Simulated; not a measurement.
A set of 12 reactions (ligand exchange), with CCSD(T)/CBS values in kJ/mol:

```tsv
reaction	ΔE
`[O]=[Mo](=[O])([F])[Cl]` + `CNC` → `C[N](C)[Mo](=[O])(=[O])[F]` + HCl	19.5
`[NH2][SbH][SiH3]` + `CCO` → `CC[O][SbH][SiH3]` + NH₃	-24.8
`[CH3][Cd][O]C(C)(C)C` + H₂S → `[CH3][Cd][SH]` + `CC(C)(C)O`	-79.5
`CC#[C][GeH2][NH2]` + `FCS` → `[NH2][GeH2][S]CF` + `C#CC`	-34.5
`C[SiH]([SiH3])CF` + `B[SiH2]N` → `B[SiH2]N[SiH3]` + `C[SiH2]CF`	-54.7
`O[SiH2][SiH](S)Cl` + `OCO` → `OCO[SiH2]O` + `S[SiH2]Cl`	-114.0
`C=C=[C](F)[SnH3]` + `C[SeH]` → `C[Se][SnH3]` + `C=C=CF`	-88.8
`C[BH][ZnH]` + `CCO` → `CBOCC` + `[ZnH2]`	-181.4
`C[BH][ZnH]` + CH₃OH → `CO[BH][ZnH]` + CH₄	-152.2
`CC#[C][GeH2][NH2]` + `[NH2][GeH2][OH]` → `[NH2][GeH2][O][GeH2][NH2]` + `C#CC`	-38.9
`C=N[SiH](C)[SiH3]` + CH₃OH → `CO[SiH](C)[SiH3]` + `C=N`	-53.8
`[NH2][SbH][SiH3]` + `CC[TeH]` → `CC[Te][SiH3]` + `[NH2][SbH2]`	-29.4
```

Program: an electronic-structure code. Geometries: PBE0-D4/def2-TZVP. ΔE: electronic, gas phase. CCSD(T)/CBS is the MP2 limit (def2-TZVPP, def2-QZVPP) plus CCSD(T) − MP2 in def2-TZVPP, frozen cores. This one scheme is used for every species. Functionals use def2-TZVPP. B3LYP here is the variant with VWN-RPA as its local correlation; programs differ in this. def2 core potentials past Kr. For Cd, Ge, Mo, Sb, Se, Sn, Te outer-core shells are correlated without core-valence functions, which leaves a few kJ/mol of doubt a bond. Scalar relativity is left out up to krypton. Each species was taken in one conformer, which may not be the lowest.

(1) Give the mean, mean absolute and largest difference (level minus CCSD(T)/CBS, kJ/mol) for: PBE-D4, PBE0-D4, B3LYP-D4, ωB97X-V, ωB97M-V, PBE, PBE0, MP2/def2-TZVPP, CCSD/def2-TZVPP, CCSD(T)/def2-TZVPP, HF/def2-QZVPP, HF/CBS(def2), MP2/CBS(def2), CCSD/CBS(def2). (Best estimate.)

The largest T1 diagnostic in the set is 0.024, for `[O]=[Mo](=[O])([F])[Cl]` (customary mark 0.02).

CCSD(T)/CBS is a level of theory with its own doubt, and the functionals carry their triple-zeta basis error, so these figures describe this set and don't rank the functionals.

Results:

(1) The program gave:
```csv
level,mean,mean absolute,largest
PBE-D4,6.5,7.6,26.7
PBE0-D4,4.4,6.1,18.4
B3LYP-D4,-0.3,3.2,-6.6
ωB97X-V,1.0,2.3,6.8
ωB97M-V,-0.4,2.9,6.9
PBE,7.6,8.3,23.7
PBE0,5.3,7.3,15.4
MP2/def2-TZVPP,-0.3,4.9,-8.5
CCSD/def2-TZVPP,0.6,3.3,7.2
CCSD(T)/def2-TZVPP,1.0,3.4,9.1
HF/def2-QZVPP,-4.8,11.6,-24.9
HF/CBS(def2),-4.9,11.6,-25.1
MP2/CBS(def2),-1.2,3.4,8.8
CCSD/CBS(def2),-0.4,1.9,-4.5
```

Wall-clock times of runs on species here (2 to 19 atoms): PBE-D4/def2-TZVPP single point (42 runs), 0.2 to 15 s each on 2 to 4 threads, plus one NVIDIA H100 GPU for 5 of the runs; wB97X-V/def2-TZVPP single point (42 runs), 0.45 to 18 s each on 2 to 4 threads, plus one NVIDIA H100 GPU for 5 of the runs; MP2/def2-QZVPP single point (30 runs), 4.8 to 60 s each on 2 to 4 threads, plus one NVIDIA H100 GPU for 6 of the runs; PBE0-D4/def2-TZVP vibrational analysis (29 runs), 1.5 s to 5.2 min each on 2 to 4 threads, plus one NVIDIA H100 GPU for one of the runs. They ran on various AMD EPYC, Arm Neoverse and Intel Xeon processors (where recorded). Some hosts and some GPUs were shared, and the program was a development build.
